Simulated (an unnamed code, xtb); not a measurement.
Isomers of C5H8FNS in order of energy

9 gas-phase structures of C5H8FNS, from a drawn sample of its isomers (lower ones may exist). Each was relaxed with GFN2-xTB; where two conformers were screened, the lower at r2SCAN-D4/def2-SVP//GFN2-xTB is listed:

A. `C=C(F)C(=S)N(C)C`, a singlet
B. `C=C[C@H](F)CC(N)=S`, a singlet
C. `[H]/N=C1/C[C@@H](F)[C@@H]1SC`, a singlet
D. `CSC[C@H](C#N)CF`, a singlet
E. `CS[C@H](F)CCC#N`, a singlet
F. `[H]/N=C1\C[C@@H](F)C[C@@H]1S`, a singlet
G. `C[C@H](F)SCCC#N`, a singlet
H. `C[C@]1(CF)CC(=S)N1`, a singlet
I. `C[C@H](C#N)S[C@@H](C)F`, a singlet

Problem. Which do you expect lowest at r2SCAN-D4/def2-SVP//GFN2-xTB, and how would the others follow?

Solution. Calculated order at r2SCAN-D4/def2-SVP//GFN2-xTB: F (0.0), B (1.6), H (3.1), G (6.6), I (7.3), E (7.8), A (12.5), D (14.5), C (24.1) kcal/mol. Less than 1 kcal/mol parts G and I; I and E, so the order within those pairs means little.

Energies above the lowest of each column, in kcal/mol; the last columns are at r2SCAN-D4/def2-SVP geometries and were run for some of them only (a dash: not run or not comparable):

```
structure  GFN2-xTB  HF/STO-3G  r2SCAN-D4/def2-SVP//GFN2-xTB  r2SCAN-D4/def2-SVP  CCSD(T)/def2-SVP + ΔMP2/def2-TZVPP
        F       0.0        5.8                           0.0                 0.0                                 0.0
        B      16.1       54.0                           1.6                 2.0                                 5.4
        H       0.4       24.4                           3.1                 3.8                                 9.1
        G      20.0        0.0                           6.6                 7.0                                 0.6
        I      19.8        1.3                           7.3                 7.7                                 1.6
        E      20.0        0.6                           7.8                 8.3                                   –
        A       9.5       52.7                          12.5                   –                                   –
        D      23.3        7.2                          14.5                   –                                   –
        C      21.1       23.8                          24.1                   –                                   –
```

CCSD(T)/def2-SVP + ΔMP2/def2-TZVPP has F and G within 1 kcal/mol of each other at the bottom, and every level picks one of them. CCSD(T)/def2-SVP + ΔMP2/def2-TZVPP orders those it was run on as F (0.0), G (0.6), I (1.6), B (5.4), H (9.1) kcal/mol. Less than 1 kcal/mol parts F and G; G and I, so the order within those pairs means little. Flexible structures stand in one conformer each, not always the lowest. Frequencies (GFN2-xTB) were run for B, F, G, H, I alone. ΔMP2 is the change of the MP2 energy from the smaller to the larger basis.

Over these structures GFN2-xTB departs from r2SCAN-D4/def2-SVP//GFN2-xTB by 7.2 kcal/mol on average once a common shift is removed. The r2SCAN-D4/def2-SVP//GFN2-xTB energy: about 2.2 s on a shared host (unnamed code, xtb 6.7.1).

Hardware for the timed runs behind this: 4 threads of Arm Neoverse V1. The machines were shared with other jobs. The unnamed code was a development build.
